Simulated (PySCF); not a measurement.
Si(H)(Me)(OH)(OMe) (C₂H₈O₂Si), SMILES CO[SiH](C)O. Atoms are numbered in the order given.

```xyz
13

Si     0.2564     0.3415    -0.3402
C      1.9791    -0.2712    -0.6838
O      0.3627     1.4696     0.9041
O     -0.6433    -1.0091     0.0972
C     -2.0252    -0.9643     0.3761
H     -0.4247     0.9863    -1.5256
H      1.9658    -1.0718    -1.4494
H      2.6284     0.5520    -1.0420
H      2.4230    -0.6852     0.2438
H     -0.4014     2.0626     0.9982
H     -2.2469    -0.3967     1.3104
H     -2.4001    -1.9997     0.5153
H     -2.6129    -0.5001    -0.4522
```

Geometry optimised at PBE-D3(BJ)/def2-SVP. One conformer was computed; it need not be the lowest.

The numbers are results of CAM-B3LYP/def2-TZVP (PySCF), not measurements.

ESP charges are fitted to the potential on shells at 1.4 to 2.0 van der Waals radii. Atomic charges (e):

| atom | meta-Löwdin | IAO | Mulliken | ESP fit |
|---|---|---|---|---|
| Si1 | 1.20 | 1.35 | 0.61 | 0.96 |
| C2 | -0.61 | -0.74 | -0.47 | -0.89 |
| O3 | -0.76 | -0.80 | -0.54 | -0.69 |
| O4 | -0.63 | -0.66 | -0.37 | -0.35 |
| C5 | -0.10 | -0.18 | -0.20 | -0.28 |
| H6 | -0.16 | -0.20 | -0.09 | -0.19 |
| H7 | 0.13 | 0.16 | 0.13 | 0.21 |
| H8 | 0.13 | 0.16 | 0.13 | 0.23 |
| H9 | 0.13 | 0.16 | 0.14 | 0.25 |
| H10 | 0.35 | 0.36 | 0.32 | 0.40 |
| H11 | 0.09 | 0.12 | 0.11 | 0.11 |
| H12 | 0.12 | 0.15 | 0.13 | 0.15 |
| H13 | 0.09 | 0.12 | 0.11 | 0.10 |

Problem. Give the Mayer and Wiberg (Löwdin basis) orders of the bonds. (Estimate from the structure and the level; the computed values follow.)

Solution. 
```tsv
bond	Mayer	Wiberg
Si1–C2	1.02	1.21
Si1–O3	1.16	1.62
Si1–O4	1.12	1.49
O4–C5	0.96	1.54
Si1–H6	0.93	0.90
C2–H7	0.95	0.90
C2–H8	0.95	0.90
C2–H9	0.95	0.90
O3–H10	0.89	1.02
C5–H11	0.97	0.94
C5–H12	0.98	0.94
C5–H13	0.97	0.94
```
